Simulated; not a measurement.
Problem. Bh32+, 75 electrons, occupied as [Xe] 4f14 5d7 (the NIST ground configuration). All-electron calculation, Dirac Kohn-Sham, PBEsol, spin-unpolarised, spherical densities, point nucleus; open shells are shared between the two j in proportion to 2j + 1. Program: a radial shooting solver on a logarithmic mesh with Libxc functionals. Some entries of the table are withheld. Estimate them.

orbital,occ.,eigenvalue (eV),<r> (bohr)
1s1/2,2,-171076.6,0.01063
2s1/2,2,-34771.89,0.04374
2p1/2,2,-33673.65,0.03451
2p3/2,4,-25257.62,0.04706
3s1/2,2,-9887.525,0.1153
3p1/2,2,-9398.834,0.1073
3p3/2,4,-7380.960,0.1296
3d3/2,4,-6675.368,0.1107
3d5/2,6,-6312.517,0.1169
4s1/2,2,-3408.443,0.2469
4p1/2,2,-3181.221,0.2432
4p3/2,4,-2609.714,0.2839
4d3/2,4,(1),0.2754
4d5/2,6,(2),0.2863
4f5/2,6,-1732.758,(3)
4f7/2,8,-1704.342,(4)
5s1/2,2,-1485.761,0.4780
5p1/2,2,-1385.474,0.4854
5p3/2,4,-1207.267,0.5508
5d3/2,2.8,-1060.085,0.5684
5d5/2,4.2,-1030.542,0.5851

Solution. 
(1) 4d3/2 eigenvalue (eV): -2271.803
(2) 4d5/2 eigenvalue (eV): -2174.789
(3) 4f5/2 <r> (bohr): 0.2650
(4) 4f7/2 <r> (bohr): 0.2701

Cost: the run behind this took 0.17 s of wall time on one thread (processor not recorded).
